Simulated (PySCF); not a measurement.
Ligand exchange on a metal centre used in film growth or etching (Zr OCH3-H). Isolated molecules, 0 K electronic values unless said otherwise. One relaxed conformer stands for each flexible species; it need not be the lowest.

Quantity: redistribution energy (mixed species minus the weighted end members), in eV.

Level 1: PBE-D3(BJ)/def2-TZVP // BP86-D3(BJ)/def2-SVP (PySCF)
Level 2: B3LYP/LANL2DZ // BP86-D3(BJ)/def2-SVP (PySCF)
Level 3: BP86/6-31G* (LANL2DZ on Zr) // BP86-D3(BJ)/def2-SVP (PySCF)
Level 4: PBE/6-31G* (LANL2DZ on Zr) // BP86-D3(BJ)/def2-SVP (PySCF)

```json
[
 {"species": "2 of 4 OCH3 replaced by H: [Zr(OCH3)2(H)2]", "level 2": "-0.47", "level 3": "-0.54", "level 4": "-0.53"},
 {"species": "3 of 4 OCH3 replaced by H: [Zr(OCH3)(H)3]", "level 2": "-0.346", "level 3": "-0.393", "level 4": "-0.387"},
 {"species": "1 of 4 OCH3 replaced by H: [Zr(OCH3)3(H)]", "level 2": "-0.402", "level 3": "-0.45", "level 4": "-0.44"}
]
```

Q: What does level 1 give for each?

A: 
- 2 of 4 OCH3 replaced by H: [Zr(OCH3)2(H)2]: -0.48
- 3 of 4 OCH3 replaced by H: [Zr(OCH3)(H)3]: -0.351
- 1 of 4 OCH3 replaced by H: [Zr(OCH3)3(H)]: -0.383
